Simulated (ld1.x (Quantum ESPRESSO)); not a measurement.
An odd input for ld1.x (Quantum ESPRESSO) 7.5 (americium (Am))

Command:

```bash
ld1.x < Am.in > Am.out
```

Input:

```
&input
   title='Am', zed=95., rel=2, dft='PZ', iswitch=3,
   config='[Rn] 5f7 6d0.5 7s1.5 7p0', rel_dist='average',
   nld=7, rlderiv=4.85, eminld=-6.0, emaxld=5.0, deld=0.02
 /
 &inputp
   pseudotype=3, zval=7.5, tm=.true., lloc=-2, rcloc=2.30,
   nlcc=.true., new_core_ps=.true., rcore=1.60,
   which_augfun='PSQ', rmatch_augfun=1.80,
   file_pseudopw='Am.UPF', file_wfcaegen='ae.wfc', file_wfcncgen='nc.wfc', file_beta='beta', file_chi='chi', file_wfcusgen='us.wfc'
 /
8
6S  1  0   2.00   0.00  1.85  2.35  0.0
7S  2  0   1.50   0.00  1.85  2.35  0.0
6P  2  1   6.00   0.00  2.30  2.55  0.0
7P  3  1   0.00   0.00  2.30  2.55  0.0
6D  3  2   0.50   0.00  3.35  4.45  0.0
6D  3  2   0.00   1.80  3.35  4.45  0.0
5F  4  3   7.00   0.00  1.70  1.80  0.0
5F  4  3   0.00   3.45  1.70  1.80  0.0
 &test
   configts(1)='5f7 6s2 6p6 6d0.5 7s1.5 7p0'
 /
```

Output:

```
Program LD1 v.7.5

 %%%%%%%%%%%%%%%%%%%%%%%%%%%%%%%%%%%%%%%%%%%%%%%%%%%%%%%%%%%%%%%%%%%%%%%%%%%%%%
     Error in routine ld1_readin (1):
     supplied (  7.50) and calculated ( 17.00) valence charge do not match
 %%%%%%%%%%%%%%%%%%%%%%%%%%%%%%%%%%%%%%%%%%%%%%%%%%%%%%%%%%%%%%%%%%%%%%%%%%%%%%

     stopping ...
```

Question: This input was made by a single change from one that runs to its end. What was changed?

Answer: The change: valence charge typed as zval=7.5. The program refuses the input: "ld1_readin: supplied (  7.50) and calculated ( 17.00) valence charge do not match".
